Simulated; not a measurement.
Reaction (formal exchange of groups at the Si–C bond): `F[SiH](Cl)C(F)(F)F` + `CNN` → `N[SiH](F)Cl` + `CNC(F)(F)F`

Calculated with an electronic-structure code (gas phase, PBE0-D4/def2-TZVP geometries, no zero-point term in ΔE). CCSD(T)/CBS adds triple-zeta CCSD(T) − MP2 to the extrapolated MP2 energy (def2 sets, frozen cores). Functionals use def2-TZVPP. One conformer a species, not always the lowest.

`F[SiH](Cl)C(F)(F)F`:

```xyz
8

F     0.918   -0.147    1.855
Si    0.901   -0.116    0.274
Cl    1.867    1.524   -0.399
C    -0.946    0.009   -0.261
F    -1.643   -1.047    0.194
F    -1.546    1.113    0.196
F    -1.058    0.011   -1.600
H     1.506   -1.347   -0.259
```

`CNN`:

```xyz
9

C     0.185    0.914    0.548
N    -0.628   -0.095   -0.091
N     0.147   -0.857   -0.992
H     1.054    0.511    1.093
H    -0.435    1.471    1.255
H     0.556    1.605   -0.210
H    -1.062   -0.681    0.615
H     0.650   -1.611   -0.531
H    -0.467   -1.257   -1.688
```

`N[SiH](F)Cl`:

```xyz
7

N     0.271   -0.109    1.032
Si   -0.197   -0.059   -0.586
F     1.012   -0.009   -1.623
Cl   -1.254    1.660   -0.881
H     0.533    0.718    1.541
H     0.623   -0.952    1.455
H    -0.988   -1.249   -0.937
```

`CNC(F)(F)F`:

```xyz
10

C    -0.318   -0.591    1.056
N    -0.386    0.530    0.135
C     0.492    0.494   -0.944
F     1.763    0.530   -0.533
F     0.269    1.536   -1.746
F     0.391   -0.615   -1.722
H    -0.577   -1.552    0.597
H    -1.001   -0.398    1.883
H     0.689   -0.659    1.466
H    -1.321    0.725   -0.193
```

(1) Is it downhill or uphill in electronic energy at CCSD(T)/CBS, and by how much? (An estimate is asked.)

(2) What do these levels give: BLYP-D4, B97M-V, r2SCAN0-D4, BHLYP, CCSD/def2-SVP, HF/def2-TZVPP? (An estimate is asked.)

Largest T1 diagnostic among the species: 0.012.

## Answers

(1) Computed: Downhill: ΔE = -267.4 kJ/mol.

(2) The program gave: BLYP-D4 -240.4, B97M-V -271.1, r2SCAN0-D4 -276.2, BHLYP -273.6, CCSD/def2-SVP -271.6, HF/def2-TZVPP -284.9 kJ/mol.

From PBE to PBE0 (25 % exact exchange), in def2-TZVPP and without D4, ΔE moves by −16.9 kJ/mol. In def2-TZVPP, CCSD(T) changes the Hartree–Fock value by +16.3 kJ/mol (the triples alone add +2.6 kJ/mol) and MP2 changes it by +6.2 kJ/mol.

Wall times of runs on species here (7 to 10 atoms): BLYP-D4/def2-TZVPP single point (4 runs), 1.4 to 3.7 s each; PBE0-D4/def2-TZVPP single point (4 runs), 1.9 to 4.6 s each; CCSD(T)/def2-SVP single point (4 runs), 1.5 to 11 s each; B97M-V/def2-TZVPP single point (4 runs), 7 to 13 s each; CCSD(T)/def2-TZVPP single point (4 runs), 33 s to 5.8 min each; PBE0-D4/def2-TZVP vibrational analysis (4 runs), 61 s to 2.9 min each. They ran on 2 to 4 threads of Intel Xeon Platinum 8259CL (where recorded). Some hosts were shared with other jobs. The program was a development build.
